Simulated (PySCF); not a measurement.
# [Lu(CN)2]+ relaxed at several levels

Computed with PySCF 2.14.0, PBE0, def2-SVP on the ligands, density fitting, scalar-relativistic core potentials, no spin-orbit coupling, vacuum. Each row is relaxed at its own level from the same template. Distances are means of the shortest metal–ligand contacts, charges and spins Mulliken's; removal energies are rigid, with the ligand's formal charge and no counterpoise, so too large; for an anion taken off a cation in vacuum most of it is the attraction of opposite charges, and multiply charged cations can part far more cheaply with an electron moved from ligand to metal. lcecp potentials hold a fixed number of 4f electrons in the core, out of states, spins and gaps.

| level | basis on the metal | point group | M–CN (Å) | charge on M (e) | HOMO–LUMO gap (eV) | removal of one CN (eV) | strongest infrared band, degenerate modes summed (cm⁻¹) | unstable modes (below −25 cm⁻¹) |
| --- | --- | --- | --- | --- | --- | --- | --- | --- |
| PBE0 | lcecp-1-SVP with ECP60 | C2v | 2.198 | 1.53 | – | 14.16 | 2278 | 0 |

Question: What does the calculation give for PBE0, def2-SVP with ECP28?

Answer: point group: C2v, M–CN (Å): 2.171, charge on M (e): 1.85, HOMO–LUMO gap (eV): 5.37, removal of one CN (eV): 14.33, strongest infrared band, degenerate modes summed (cm⁻¹): 2282, unstable modes (below −25 cm⁻¹): 0.
```xyz
5

Lu    0.0000    0.0000   -0.5549
C     1.7808    0.0000    0.6869
N     2.7690    0.0000    1.3083
C    -1.7808    0.0000    0.6869
N    -2.7690    0.0000    1.3083
```

One start shape was tried for each, so a minimum needn't be the lowest isomer.

Run times: 8 timed runs behind this (inputs of 5 atoms) needed 0.5 s to 2.7 min of wall time each (median 31 s), on 2 to 4 threads of Arm Neoverse V1 or Intel Xeon at 2.5 GHz (Skylake/Cascade Lake). The hosts were shared with other jobs.
